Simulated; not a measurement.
Gas-phase electronic energies from the program, PBE0-D4/def2-TZVP geometries. CBS: MP2 limit from def2 TZ/QZ plus the TZ coupled-cluster correction, frozen cores. Functionals use def2-TZVPP. One conformer a species, not always the lowest.

`N[Si](Cl)(Cl)Cl` + `CC(C)BCl` → `CC(C)[Si](Cl)(Cl)Cl` + `NBCl`  (redistribution)

`N[Si](Cl)(Cl)Cl`:

```xyz
7

N    -0.270   -0.458   -0.989
Si    0.208    0.228    0.472
Cl   -1.301    0.618    1.792
Cl    1.480   -1.061    1.394
Cl    1.117    2.001    0.076
H    -0.709    0.102   -1.702
H    -0.526   -1.430   -1.042
```

`CC(C)BCl`:

Cartesian coordinates in Å:
```
C -0.244 -1.335 0.435
C -0.262 0.169 0.201
C 1.123 0.794 0.404
B -0.890 0.665 -1.135
Cl -1.661 -0.412 -2.278
H -1.239 -1.773 0.343
H 0.400 -1.835 -0.294
H 0.140 -1.572 1.432
H -0.926 0.632 0.955
H 1.102 1.880 0.281
H 1.842 0.391 -0.315
H 1.504 0.573 1.405
H -0.888 1.822 -1.434
```

`CC(C)[Si](Cl)(Cl)Cl`:

Cartesian coordinates in Å:
```
C 0.637 0.959 -1.031
C 0.432 -0.170 -0.023
C -0.262 -1.374 -0.655
Si -0.477 0.423 1.489
Cl -0.658 -1.075 2.864
Cl -2.353 1.067 0.999
Cl 0.515 1.972 2.375
H 1.219 0.599 -1.883
H -0.321 1.320 -1.415
H 1.167 1.808 -0.596
H 1.412 -0.486 0.360
H 0.320 -1.736 -1.507
H -0.377 -2.201 0.048
H -1.255 -1.106 -1.025
```

`NBCl`:

Cartesian coordinates in Å:
```
N 0.017 -0.672 0.364
B 0.132 0.513 -0.338
Cl -1.235 1.633 -0.395
H 0.770 -1.336 0.421
H -0.819 -0.942 0.856
H 1.135 0.803 -0.910
```

| level | ΔE (kJ/mol) |
| --- | --- |
| r2SCAN0-D4 | -79.5 |
| MP2/def2-SVP | -99.8 |

What does CCSD(T)/CBS give? (Best estimate.)

Computed: -78.2 kJ/mol. The listed levels differ from it by -1.3, -21.6 kJ/mol.

Largest T1 diagnostic among the species: 0.011.

From BLYP to BHLYP (50 % exact exchange), in def2-TZVPP and without D4, ΔE moves by +5.1 kJ/mol. The D4 term adds −6.4 kJ/mol with B3LYP and −4.0 kJ/mol with PBE0; it sums over pairs of atoms, weighted by their polarisabilities, and B3LYP, whose exchange is more repulsive, gets the larger term.

B3LYP here is the variant with VWN-RPA as its local correlation; programs differ in this.

CCSD(T)/CBS has its own doubt, a few kJ/mol and more with outer-core shells, so smaller differences from it don't rank the levels.

Wall-clock times of runs on species here (6 to 14 atoms): PBE0-D4/def2-TZVPP single point (4 runs), 2.7 to 12 s each on 2 to 4 threads, plus one NVIDIA H100 GPU for one of the runs; r2SCAN0-D4/def2-TZVPP single point (4 runs), 4.5 to 19 s each on 2 to 4 threads, plus one NVIDIA H100 GPU for one of the runs; PBE0-D4/def2-TZVP relaxation (4 runs), 18 to 49 s each on 2 to 4 threads, plus one NVIDIA H100 GPU for one of the runs; PBE0-D4/def2-TZVP vibrational analysis (4 runs), 80 s to 3.2 min each on 2 to 4 threads, plus one NVIDIA H100 GPU for one of the runs. They ran on various AMD EPYC and Arm Neoverse processors (where recorded). Some hosts and some GPUs were shared with other jobs. The program was a development build.
